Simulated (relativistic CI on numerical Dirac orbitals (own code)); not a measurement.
**Calculated levels, Lr8+**

Method of calculation: Dirac-Coulomb-Breit CI, orbitals from a KLI potential per configuration, model QED, unscaled Slater integrals (own radial code, finite nucleus).

Configuration list (outside the closed core [Xe] 4f14 5d10): 5f9 6s2 6p6, 5f10 6s2 6p5, 5f8 6s2 6p6 6d, 5f10 6s 6p6, 5f8 6s2 6p6 7s, 5f8 6s2 6p6 7p, 5f8 6s2 6p6 8s, 5f9 6s 6p6 7s, 5f10 6p6 7s, 5f11 6p6, 5f12 6p5, 5f10 6p6 7p, 5f11 6p5 7p. Double excitations out of closed p, d and f shells are left out; levels of such configurations are missing from the list, as are those of other unlisted configurations, and high levels can miss mixing partners.

| No. | Configuration | Term | J | E (cm⁻¹) | % | Next component (%) | Lifetime (s) |
| --- | --- | --- | --- | --- | --- | --- | --- |
| 1 | 5f10 6s2 6p5 | 6K° | 19/2 | 0.0 | 79 | 19 4L° |  |
| 2 | 5f9 6s2 6p6 | 6H° | 15/2 | 6273.4 | 53 | 27 4I° |  |
| 3 | 5f10 6s2 6p5 | 6I° | 17/2 | 8664.6 | 47 | 36 4K° | 4.57e-01 |
| 4 | 5f9 6s2 6p6 | 4F° | 9/2 | 13836.6 | 36 | 17 6F° |  |
| 5 | 5f10 6s2 6p5 | 4H° | 13/2 | 14615.6 | 60 | 13 2I° |  |
| 6 | 5f9 6s2 6p6 | 4G° | 11/2 | 14681.2 | 26 | 25 6F° |  |
| 7 | 5f10 6s2 6p5 | 6H° | 15/2 | 18363.9 | 30 | 26 4I° | 1.05e-01 |
| 8 | 5f9 6s2 6p6 | 6H° | 13/2 | 21714.1 | 24 | 21 5f10 6s2 6p5 6G° | 1.50e-02 |
| 9 | 5f10 6s2 6p5 | 6K° | 17/2 | 21847.1 | 73 | 17 4K° | 2.59e-03 |
| 10 | 5f10 6s2 6p5 | 2D° | 3/2 | 22742.4 | 13 | 13 2P° |  |
| 11 | 5f10 6s2 6p5 | 4P° | 5/2 | 23407.7 | 17 | 14 2D° |  |
| 12 | 5f10 6s2 6p5 | 2F° | 7/2 | 23937.6 | 26 | 25 4D° |  |
| 13 | 5f9 6s2 6p6 | 6H° | 13/2 | 24327.5 | 47 | 15 5f10 6s2 6p5 6G° | 6.84e-03 |
| 14 | 5f10 6s2 6p5 | 4I° | 15/2 | 25411.1 | 49 | 27 6K° | 6.15e-02 |
| 15 | 5f9 6s2 6p6 | 6H° | 11/2 | 26272.6 | 20 | 18 5f10 6s2 6p5 4G° | 5.81e-02 |
| 16 | 5f10 6s2 6p5 | 4F° | 9/2 | 27288.6 | 37 | 17 2G° |  |
| 17 | 5f9 6s2 6p6 | 6F° | 7/2 | 27641.4 | 21 | 12 5f10 6s2 6p5 2F° | 4.13e-02 |
| 18 | 5f10 6s2 6p5 | 2D° | 3/2 | 29229.6 | 19 | 15 5f9 6s2 6p6 4D° | 4.36e+00 |
| 19 | 5f9 6s2 6p6 | 6F° | 11/2 | 29863.8 | 33 | 14 5f10 6s2 6p5 4H° | 1.44e-02 |
| 20 | 5f9 6s2 6p6 | 4F° | 7/2 | 30300.6 | 18 | 18 4G° | 6.37e-03 |
| 21 | 5f9 6s2 6p6 | 6H° | 9/2 | 30599.9 | 27 | 21 4G° | 5.89e-03 |
| 22 | 5f10 6s2 6p5 | 6I° | 13/2 | 31902.6 | 38 | 16 4H° | 1.04e-02 |
| 23 | 5f10 6s2 6p5 | 6I° | 15/2 | 32272.9 | 32 | 30 4K° | 2.78e-03 |
| 24 | 5f10 6s2 6p5 | 4H° | 11/2 | 32844.1 | 35 | 21 6H° | 6.21e-03 |
| 25 | 5f9 6s2 6p6 | 6F° | 5/2 | 33446.4 | 18 | 12 5f10 6s2 6p5 4D° |  |
| 26 | 5f9 6s2 6p6 | 6H° | 15/2 | 33470.0 | 23 | 22 2K° | 3.44e-03 |
| 27 | 5f10 6s2 6p5 | 4G° | 11/2 | 34037.8 | 29 | 17 6H° | 5.20e-02 |
| 28 | 5f10 6s2 6p5 | 4L° | 19/2 | 35157.6 | 49 | 17 4M° | 3.69e-03 |
| 29 | 5f10 6s2 6p5 | 6G° | 11/2 | 35450.3 | 23 | 17 4H° | 1.19e-02 |
| 30 | 5f9 6s2 6p6 | 6F° | 1/2 | 36503.5 | 28 | 27 4D° |  |
| 31 | 5f9 6s2 6p6 | 6H° | 5/2 | 36568.6 | 16 | 15 6F° |  |
| 32 | 5f10 6s2 6p5 | 2G° | 9/2 | 36614.3 | 28 | 14 2H° |  |
| 33 | 5f10 6s2 6p5 | 4I° | 13/2 | 36657.5 | 31 | 20 6G° | 8.93e-03 |
| 34 | 5f10 6s2 6p5 | 6F° | 9/2 | 36988.8 | 21 | 20 4F° |  |
| 35 | 5f10 6s2 6p5 | 6P° | 7/2 | 37055.6 | 26 | 16 5f9 6s2 6p6 6H° | 2.67e-02 |
| 36 | 5f10 6s2 6p5 | 4G° | 11/2 | 39201.1 | 14 | 13 2H° |  |
| 37 | 5f9 6s2 6p6 | 4K° | 17/2 | 39276.1 | 24 | 15 5f10 6s2 6p5 4K° | 4.24e-03 |
| 38 | 5f10 6s2 6p5 | 4F° | 7/2 | 39382.7 | 17 | 13 6P° | 2.90e-02 |
| 39 | 5f10 6s2 6p5 | 4D° | 5/2 | 39390.0 | 14 | 13 4P° | 1.28e-02 |
| 40 | 5f10 6s2 6p5 | 4F° | 9/2 | 40638.1 | 19 | 18 4H° | 8.53e-03 |
| 41 | 5f10 6s2 6p5 | 4D° | 1/2 | 40786.8 | 26 | 26 2P° | 2.43e-02 |
| 42 | 5f10 6s2 6p5 | 6H° | 15/2 | 40822.0 | 53 | 13 6K° | 4.87e-03 |
| 43 | 5f10 6s2 6p5 | 4F° | 7/2 | 41930.0 | 16 | 14 6D° | 1.36e-02 |
| 44 | 5f10 6s2 6p5 | 4H° | 13/2 | 42199.2 | 18 | 18 2I° | 6.83e-03 |
| 45 | 5f9 6s2 6p6 | 4P° | 3/2 | 42490.7 | 16 | 14 5f10 6s2 6p5 4P° | 6.50e-03 |
| 46 | 5f9 6s2 6p6 | 4M° | 21/2 | 42614.8 | 60 | 21 2N° | 2.53e-01 |
| 47 | 5f10 6s2 6p5 | 4G° | 5/2 | 43077.7 | 18 | 14 2D° | 4.35e-02 |
| 48 | 5f10 6s2 6p5 | 4H° | 9/2 | 43423.2 | 15 | 11 2H° | 1.17e-02 |
| 49 | 5f9 6s2 6p6 | 4L° | 19/2 | 43823.1 | 48 | 22 4M° | 1.39e-01 |
| 50 | 5f10 6s2 6p5 | 4H° | 7/2 | 43831.4 | 19 | 15 2G° | 4.72e-02 |
| 51 | 5f9 6s2 6p6 | 4K° | 17/2 | 44115.2 | 20 | 16 4L° | 3.24e-03 |
| 52 | 5f10 6s2 6p5 | 4G° | 11/2 | 44307.2 | 20 | 13 4H° | 5.01e-03 |
| 53 | 5f10 6s2 6p5 | 4F° | 9/2 | 44452.4 | 18 | 17 6G° | 9.22e-03 |
| 54 | 5f10 6s2 6p5 | 4M° | 21/2 | 44623.4 | 78 | 13 4N° | 4.61e-02 |
| 55 | 5f10 6s2 6p5 | 4H° | 13/2 | 44625.6 | 12 | 11 5f9 6s2 6p6 4I° | 5.97e-03 |
| 56 | 5f10 6s2 6p5 | 4I° | 15/2 | 44726.3 | 21 | 21 4K° | 3.47e-03 |
| 57 | 5f10 6s2 6p5 | 4G° | 11/2 | 45137.2 | 23 | 18 6F° | 7.01e-03 |
| 58 | 5f10 6s2 6p5 | 4F° | 9/2 | 46008.1 | 17 | 12 5f9 6s2 6p6 2H° | 4.28e-03 |
| 59 | 5f10 6s2 6p5 | 4F° | 5/2 | 46133.2 | 30 | 14 4D° | 6.33e-03 |
| 60 | 5f10 6s2 6p5 | 6D° | 3/2 | 46325.0 | 19 | 18 4P° | 5.44e-03 |
| 61 | 5f10 6s2 6p5 | 6H° | 7/2 | 46513.8 | 20 | 19 4D° | 9.84e-03 |
| 62 | 5f10 6s2 6p5 | 4P° | 1/2 | 47089.7 | 51 | 17 6D° | 6.64e-03 |
| 63 | 5f9 6s2 6p6 | 6H° | 11/2 | 47311.6 | 24 | 20 5f10 6s2 6p5 6F° | 3.33e-03 |
| 64 | 5f10 6s2 6p5 | 4F° | 5/2 | 47877.8 | 21 | 18 2D° | 8.06e-03 |
| 65 | 5f10 6s2 6p5 | 4F° | 7/2 | 48237.4 | 11 | 11 4G° | 6.73e-03 |
| 66 | 5f10 6s2 6p5 | 6G° | 13/2 | 48812.1 | 26 | 14 6H° | 5.75e-03 |
| 67 | 5f9 6s2 6p6 | 6F° | 9/2 | 49129.4 | 19 | 15 6H° | 2.81e-03 |
| 68 | 5f9 6s2 6p6 | 4G° | 11/2 | 49233.0 | 16 | 16 5f10 6s2 6p5 4H° | 3.64e-03 |
| 69 | 5f10 6s2 6p5 | 4F° | 7/2 | 49408.3 | 18 | 13 4G° | 6.31e-03 |
| 70 | 5f10 6s2 6p5 | 4P° | 5/2 | 49992.9 | 15 | 12 6P° | 5.20e-03 |

Energies count from the lowest computed level; ° marks odd parity; lifetimes are radiative, by E1, M1, E2 decay to levels of this space only; some are left blank where a channel outside the calculation adds to the decay or the decay crosses a small, uncertain gap.

The mean weight of the leading LS term, summed over parents, in these 70 levels is 29 %, and that of the leading jj configuration (from the same eigenvectors) 55 %, so jj coupling describes them better and the LS labels are nominal.

At this charge configurations can still be misplaced by up to about 7 % of their energy. Terms inside the open d or f shell come out 10 to 20 % too wide with unscaled integrals. Levels and lines within the n = 5 or 6 shells can be off by up to 10 % or somewhat more, and those that change n by about 2 %, since core polarisation is missing. Levels that differ in their count of f electrons can be misplaced by several ten thousand cm⁻¹, since the correlation energy of f electrons is missing or only estimated; rates across such gaps can be off by orders of magnitude. The computed lowest level isn't the tabulated ground level, which NIST ASD gives as 5f9 6H°15/2.

LS names give the leading component of a level, which can be under half, so a name can repeat, a term be missing and a line seem to break the LS rules.

Timing: the calculation behind this took 15 s (wall time) on one thread of Arm Neoverse V1. The host was shared with other jobs, which can slow a run.
